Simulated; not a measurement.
Species: Db5+. Configuration: [Rn] 5f13 7s1 (not the ground configuration). Calculated with a radial shooting solver on a logarithmic mesh with Libxc functionals: scalar-relativistic Kohn-Sham, PBE, spin-polarised, spherical densities, finite nucleus; open shells are filled with parallel spins first (spin-orbit coupling, left out, can overturn this in heavy ions); Fermi nuclear charge, rms radius 5.96 fm (estimated from 0.836 A^(1/3) + 0.57 fm).

X-ray form factor f0, the Fourier transform of the density (f0(0) = 100):

sin(theta)/lambda (1/angstrom)  f0 (electrons)
0.05                                    99.207
0.1                                     96.957
0.15                                    93.578
0.2                                     89.470
0.25                                    84.999
0.3                                     80.437
0.4                                     71.729
0.5                                     64.128
0.6                                     57.791
0.8                                     48.210
1                                       41.351
1.25                                    34.986
1.5                                     29.981
2                                       22.143

Run time: the run behind this needed 0.28 s (wall time) on one thread (processor not recorded).
